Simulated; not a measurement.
Coupled-cluster run, C3H7BS.

```yaml
crystal:
  periodic: [false, false, false]
  atoms:
    - {symbol: B, position_ang: [-0.854254, 1.285965, -0.250711]}
    - {symbol: C, position_ang: [-0.053337, 0.000362, 0.115170]}
    - {symbol: C, position_ang: [1.187196, -0.135906, 0.930290]}
    - {symbol: C, position_ang: [-0.618519, -1.130526, -0.631900]}
    - {symbol: S, position_ang: [0.064467, 0.158084, -1.735198]}
    - {symbol: H, position_ang: [-2.037938, 1.203004, -0.420142]}
    - {symbol: H, position_ang: [-0.323821, 2.348640, -0.091210]}
    - {symbol: H, position_ang: [0.897591, -0.374581, 1.959141]}
    - {symbol: H, position_ang: [1.841165, -0.933096, 0.568142]}
    - {symbol: H, position_ang: [1.741963, 0.802273, 0.953214]}
    - {symbol: H, position_ang: [-1.698171, -1.211049, -0.710342]}
    - {symbol: H, position_ang: [-0.069546, -2.068270, -0.652355]}
basis:
  gaussian: {orbitals: def2-TZVPP}
correlation: {method: ccsd_t}
output: {orbitals: {seedname: orbitals}}
```

```sh
$ dft run in.yaml --threads 4 --pin off --events-out ev --progress --plain
```

Output of the program, abridged:

```
Functional definition: HF
1534 factors; integrals over basis functions are off by at most 1.0e-3 eV
mean field evaluation 1: about -14688.4834 eV, gradient 3.2e1 eV
mean field evaluation 2: about -14688.7959 eV, gradient 3.2e1 eV
mean field evaluation 4: about -14691.9109 eV, gradient 5.5e0 eV
mean field evaluation 8: about -14692.0042 eV, gradient 2.6e-1 eV
mean field -14692.00462241 eV, -539.9212112750 hartree, gradient 2.9e-6 eV, S^2 0.000000; 0 other end points of the search recorded, 0 dependent functions left out
9 core orbitals not correlated: weight in the atoms' cores, before any rotation towards them, 1.000 or more for the frozen orbitals, at most 0.000 for the correlated occupied ones
reference -14692.00462241 eV, -539.9212112750 hartree; 14, 14 occupied and 241, 241 virtual orbitals, 1534 factors
second order -21.78721262 eV of doubles, -0.00000000 eV of singles
cycle   1  -22.27243105 eV  change   -4.9e-1 eV  update   1.1e-1
cycle   2  -22.86529956 eV  change   -5.9e-1 eV  update   3.1e-2
cycle   3  -22.98504830 eV  change   -1.2e-1 eV  update   1.5e-2
cycle   4  -22.97788438 eV  change    7.2e-3 eV  update   3.6e-3
cycle   5  -22.97753845 eV  change    3.5e-4 eV  update   1.8e-3
cycle   6  -22.97774068 eV  change   -2.0e-4 eV  update   5.9e-4
cycle   7  -22.97746727 eV  change    2.7e-4 eV  update   2.5e-4
cycle   8  -22.97753679 eV  change   -7.0e-5 eV  update   9.5e-5
cycle   9  -22.97755564 eV  change   -1.9e-5 eV  update   3.5e-5
perturbative correction -1.10612732 eV, -0.0406494294 hartree
Total energy: -14716.08830537 eV, -540.8062702994 hartree
```

Hardware: 4 threads of a server CPU on a shared host. Wall time 2.7 min, peak host memory 6.5 GiB.

Correlation energy per correlated electron: -0.860 eV. T1 diagnostic: 0.0116.
